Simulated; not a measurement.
The numbers below are computed, except where a source is named.
Kinetic energies: the exact non-interacting value of the Kohn-Sham orbitals and orbital-free approximations, as 100 (|E| - |E exact|)/|E exact|, negative where the magnitude is too small. Species: Kr [Kr]; Pa5+ [Rn]; Cr20+ [He] 2s2. Code: a radial shooting solver on a logarithmic mesh with Libxc functionals. Model: non-relativistic Kohn-Sham, r2SCAN, spin-polarised, spherical densities, point nucleus; meta-GGA in the generalised Kohn-Sham scheme. Every spin shell is full or empty, so the densities are truly spherical. Functionals are evaluated on that one density, not self-consistently.

functional            Kr     Pa5+    Cr20+
exact (hartree)  2752.25  25002.2  683.009
Thomas-Fermi       -5.86    -4.41   -11.11
TF + vW           +40.51   +29.51   +75.81
TF + vW/9          -0.71    -0.64    -1.46
LC94               +0.06    +0.05    -1.40
revAPBEK           +0.35    +0.19    -0.62
Perdew 92          -0.70    -0.63    -1.44
Thakkar            -0.46    -0.79    -1.24
Pearson            -1.05    -0.78    -5.38
LKT               +21.81   +15.19   +48.35
PG1               +17.23   +11.83   +41.29
DePristo-Kress     -0.06    -0.18    -2.56
Ernzerhof          -0.36    -0.45    +0.46

Cost: 3 timed runs behind this took 0.05 to 0.19 s of wall time each, on one thread (processor not recorded).
